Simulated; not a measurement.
Task: Coulomb parameter of the 5d shell of the tantalum ion Ta2+ in the model configuration [Xe] 4f14 5d2 6p1, as a second difference U = [E(n + 1) + E(n - 1) - 2 E(n)] / (1)^2 with all orbitals relaxed. "Bare": the charge of the atom changes with n. "Screened": the 6p shell takes up the change at fixed total charge, which measures U(5d,5d) + U(6p,6p) - 2 U(5d,6p). Calculated with a radial shooting solver on a logarithmic mesh with Libxc functionals: scalar-relativistic Kohn-Sham, r2SCAN, spin-unpolarised, spherical densities, finite nucleus; meta-GGA in the generalised Kohn-Sham scheme; Fermi nuclear charge, rms radius 5.3507 fm. Estimate both.

Result: U(bare) = 10.401 eV, U(screened by 6p) = 1.420 eV, against the Slater integral F0(5d,5d) = 13.051 eV with frozen orbitals.

Time and hardware: 5 timed runs behind this took 0.14 to 0.16 s of wall time each (median 0.15 s), on one thread (processor not recorded).
